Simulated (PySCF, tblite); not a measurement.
Isomers of C4H11NSi3. Method: GFN2-xTB as coded in tblite; computed harmonic values from a numerical Hessian at the method's own geometry, unscaled. This tight-binding method is rough: wavenumbers can miss measured ones by several per cent, in bad cases by 10 to 20. Modes of hydrogen on silicon can be 10 to 20 % off. One conformer each.

Electronic energies: PBE0/pcSseg-1 single points on the GFN2-xTB geometries (PySCF, gas phase).

```tsv
SMILES	electronic energy, lowest = 0 (kcal/mol)
CC[Si@@H]1C[SiH2][Si@@H]1C#N	0.0
N#C[C@@H]1[SiH2]C[Si@@H]1C[SiH3]	1.5
C[SiH2][Si@@H]1C[SiH2][C@@H]1C#N	0.8
C#CC1([SiH3])[SiH2]N(C)[SiH2]1	28.7
C#CC[C@@H]1[SiH2][SiH2][Si@H]1N	36.8
```

**Question.** How do GFN2-xTB zero-point energies change the relative energies?

**Answer.** 
```json
{"SMILES": "CC[Si@@H]1C[SiH2][Si@@H]1C#N", "ZPE (kcal/mol)": "83.5", "of it from modes above 1550 cm⁻¹": "45.8", "electronic (kcal/mol)": "0.0", "with ZPE, lowest = 0 (kcal/mol)": "2.0", "lowest mode (cm⁻¹)": "32", "rings": "1"}
{"SMILES": "C[SiH2][Si@@H]1C[SiH2][C@@H]1C#N", "ZPE (kcal/mol)": "81.2", "of it from modes above 1550 cm⁻¹": "45.0", "electronic (kcal/mol)": "0.8", "with ZPE, lowest = 0 (kcal/mol)": "0.6", "lowest mode (cm⁻¹)": "29", "rings": "1"}
{"SMILES": "N#C[C@@H]1[SiH2]C[Si@@H]1C[SiH3]", "ZPE (kcal/mol)": "79.9", "of it from modes above 1550 cm⁻¹": "44.0", "electronic (kcal/mol)": "1.5", "with ZPE, lowest = 0 (kcal/mol)": "0.0", "lowest mode (cm⁻¹)": "44", "rings": "1"}
{"SMILES": "C#CC1([SiH3])[SiH2]N(C)[SiH2]1", "ZPE (kcal/mol)": "77.9", "of it from modes above 1550 cm⁻¹": "43.1", "electronic (kcal/mol)": "28.7", "with ZPE, lowest = 0 (kcal/mol)": "25.1", "lowest mode (cm⁻¹)": "52", "rings": "1"}
{"SMILES": "C#CC[C@@H]1[SiH2][SiH2][Si@H]1N", "ZPE (kcal/mol)": "81.0", "of it from modes above 1550 cm⁻¹": "46.2", "electronic (kcal/mol)": "36.8", "with ZPE, lowest = 0 (kcal/mol)": "36.4", "lowest mode (cm⁻¹)": "22", "rings": "1"}
```

The zero-point energies span 5.6 kcal/mol, from `C#CC1([SiH3])[SiH2]N(C)[SiH2]1` to `CC[Si@@H]1C[SiH2][Si@@H]1C#N`. With it `N#C[C@@H]1[SiH2]C[Si@@H]1C[SiH3]` becomes the lowest.

**Question.** And how do the electronic energies of GFN2-xTB itself compare?

**Answer.** `CC[Si@@H]1C[SiH2][Si@@H]1C#N` 37.8; `C[SiH2][Si@@H]1C[SiH2][C@@H]1C#N` 20.8; `N#C[C@@H]1[SiH2]C[Si@@H]1C[SiH3]` 15.0; `C#CC1([SiH3])[SiH2]N(C)[SiH2]1` 0.0; `C#CC[C@@H]1[SiH2][SiH2][Si@H]1N` 40.6 kcal/mol, lowest = 0. Against the energies above, taken from the same isomer `CC[Si@@H]1C[SiH2][Si@@H]1C#N`, the largest difference is 66.5 kcal/mol.

**Question.** What do entropy and thermal enthalpy add at 298.15 K and 1 bar (rigid rotor, harmonic oscillator, one conformer each)?

**Answer.** 
```csv
SMILES,point group,symmetry number,S (cal/(mol K)),H − H(0) (kcal/mol),ZPE + H − H(0) − TS (kcal/mol)
CC[Si@@H]1C[SiH2][Si@@H]1C#N,C1,1,113.1,8.68,58.4
C[SiH2][Si@@H]1C[SiH2][C@@H]1C#N,C1,1,111.6,8.49,56.4
N#C[C@@H]1[SiH2]C[Si@@H]1C[SiH3],C1,1,108.0,8.21,55.9
C#CC1([SiH3])[SiH2]N(C)[SiH2]1,Cs,1,110.4,8.77,53.8
```

Not tabulated: `C#CC[C@@H]1[SiH2][SiH2][Si@H]1N` (lowest mode only 22 cm⁻¹).

Wall-clock times with 19 atoms in the input: PBE0/pcSseg-1 NMR shielding in PySCF (5 runs), 41 s to 2.9 min each. They ran on one thread of various Arm Neoverse and Intel Xeon processors. Each time covers all that its run computed. The hosts were shared, so the times are rough.
